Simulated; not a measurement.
The gradient vanishes at this geometry of BeH2.

```xyz
3

Be     0.0000     0.0000     0.0000
H      0.4548    -0.7729     1.0012
H     -0.4549     0.7729    -1.0012
```
Charge 0, spin multiplicity 1.

Question: Is this stationary point a minimum or a saddle point for PBE/def2-TZVP, restricted? Give the evidence from the Hessian.

Answer: Minimum. Vibrational wavenumbers (cm⁻¹): 703, 703, 1965, 2181.
